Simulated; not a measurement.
One start relaxed at several levels (unnamed code in def2-TZVP; correlated levels with the program's default frozen cores; r2SCANh unrestricted, CAM-B3LYP unrestricted, MP2 restricted, CCSD(T) restricted): [Zn(OH)]+, multiplicity 1.

```xyz
3

Zn    -0.8846    -0.7022    -0.7362
O      0.3863    -0.1311     0.3101
H      0.4984     0.8332     0.4261
```
Charge +1, spin multiplicity 1.

MP2 started from a stationary point reached with r2SCANh/def2-TZVP; CCSD(T) started from a stationary point reached with r2SCANh/def2-TZVP. Bonds are judged by distance (1.2 times the sum of covalent radii, 1.32 for bridging hydrogen, 1.5 where pieces are held stiffly; atoms across a flat four-ring of two O, N, S or halogen bridges, and doubly bridged s-block atoms, are not joined).

```
level      first stationary point  lowering from it (kcal/mol)  final structure  point group  O–Zn bonds (Å)  O–H bonds (Å)  lowest mode (cm⁻¹)  rough cost (core-s, shared machine)
---------  ----------------------  ---------------------------  ---------------  -----------  --------------  -------------  ------------------  -----------------------------------
r2SCANh                   minimum                          0.0       same bonds           Cs           1.749          0.969                 699                                   70
CAM-B3LYP                 minimum                          0.0       same bonds           Cs           1.748          0.970                 702                                   50
MP2                       minimum                          0.0       same bonds           Cs           1.747          0.975                 691        50 (from a pre-relaxed start)
CCSD(T)                   minimum                          0.0       same bonds           Cs               …              …                   …       600 (from a pre-relaxed start)
```

Problem. Estimate the withheld CCSD(T) entries.

Solution. 
- CCSD(T), O–Zn bonds (Å): 1.760
- CCSD(T), O–H bonds (Å): 0.973
- CCSD(T), lowest mode (cm⁻¹): 668

No other multiplicity that converged ends lower.
r2SCANh, CAM-B3LYP: At the end point <S²> = 0.00.
MP2, CCSD(T): Frozen core orbitals: 6, fewer than the noble-gas cores hold.
